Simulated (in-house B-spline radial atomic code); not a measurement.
The outermost shell (largest non-relativistic mean radius) with and without relativity; Dirac values are averaged over j. Computed with a radial B-spline atomic code at the basis-set limit: non-relativistic Hartree-Fock and Dirac-Hartree-Fock, averages of the configuration (point nuclei without relativity, finite nuclei with it).

For ions that NIST doesn't list, the configuration is carried over from the isoelectronic series.

```
 ion           configuration  outermost shell  radius non-relativistic (bohr)  radius Dirac (bohr)  radius change (%)  level non-relativistic (eV)  level Dirac (eV)  spin-orbit splitting (eV)
 S3+            [Ne] 3s2 3p1               3p                          1.6747               1.6739          -0.051962                      -46.714           -46.713                    0.12501
Zn3+                [Ar] 3d9                ?                               ?                    ?                  ?                            ?                 ?                          ?
As3+           [Ar] 3d10 4s2                ?                               ?                    ?                  ?                            ?                 ?                          ?
Mo3+                [Kr] 4d3               4d                          1.5925               1.6069            0.90638                      -39.487           -38.967                    0.25673
Rh3+                [Kr] 4d6                ?                               ?                    ?                  ?                            ?                 ?                          ?
Dy3+                [Xe] 4f9               5p                          1.5329               1.4897            -2.8222                      -58.563           -60.281                     5.4471
Tm3+               [Xe] 4f12               5p                          1.4707               1.4217            -3.3331                      -61.007           -63.227                     6.5913
Po3+  [Xe] 4f14 5d10 6s2 6p1               6p                          2.4712               2.3824            -3.5938                      -33.632           -34.542                     3.5354
Lr3+               [Rn] 5f14               6p                          1.6061               1.4704            -8.4476                      -57.199           -64.607                     20.844
Rg3+       [Rn] 5f14 6d6 7s2               7s                          2.7245               2.1999            -19.255                      -31.974           -41.191                          -
```

Problem. Fill in the row of Zn3+.

Solution. outermost shell: 3d; radius non-relativistic (bohr): 0.80648; radius Dirac (bohr): 0.80966; radius change (%): 0.39523; level non-relativistic (eV): -63.245; level Dirac (eV): -62.793; spin-orbit splitting (eV): 0.43749.

Problem. Fill in the row of As3+.

Solution. outermost shell: 4s; radius non-relativistic (bohr): 1.8099; radius Dirac (bohr): 1.7841; radius change (%): -1.4277; level non-relativistic (eV): -47.388; level Dirac (eV): -48.099.

Problem. Fill in the row of Rh3+.

Solution. outermost shell: 4d; radius non-relativistic (bohr): 1.352; radius Dirac (bohr): 1.3625; radius change (%): 0.77906; level non-relativistic (eV): -47.210; level Dirac (eV): -46.591; spin-orbit splitting (eV): 0.49129.

Cost: 20 timed runs behind this took 0.03 to 1.9 s of wall time each (median 0.46 s), on one thread (processor not recorded).
